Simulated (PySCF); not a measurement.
**Pu(3+): ionisation energy**

Pu(3+) [Rn] 5f5 [5f5/2^5, M_J = 5/2] → Pu(4+) [Rn] 5f4 [5f5/2^4, M_J = 4], as a difference of total energies. Calculation: PySCF 2.14, in dyall-v2z (26s23p17d12f2g, 282 functions); the two-component X2C-1e Hamiltonian. Correlated levels: [Kr] 4d10 4f14 frozen; the 180 highest virtual spinors dropped. "Screened" scales the spin-orbit matrix elements by Boettger's factors to mimic the two-electron term; Breit and QED terms are absent.

```csv
method,ionisation energy (eV)
GHF (spin-free),33.562
GMP2 (spin-free),35.175
GHF (screened spin-orbit),33.104
GMP2 (screened spin-orbit),34.764
```

**Question.** How much does correlation contribute at GMP2 (screened spin-orbit)?

**Answer.** 34.764 − (33.104) = 1.660 eV, measured against GHF (screened spin-orbit).

The spin-free rows relax to the high-spin LS determinant and lack the spin-orbit shift.

The labels give the starting determinants; with spin-orbit coupling the two ends relaxed to ⟨J²⟩ = 11.88, ⟨L²⟩ = 28.80, ⟨S²⟩ = 8.38 and ⟨J²⟩ = 22.19, ⟨L²⟩ = 40.77, ⟨S²⟩ = 5.89.

The determinant of Pu(3+) and of Pu(4+) mixes levels of different J (the jj label is only the starting occupation), so the difference between spin-free and spin-orbit rows is not the physical spin-orbit shift.

For comparison: 35 ± 0.4 eV (semi-empirical (NIST evaluation); NIST Atomic Spectra Database, ionization energies).
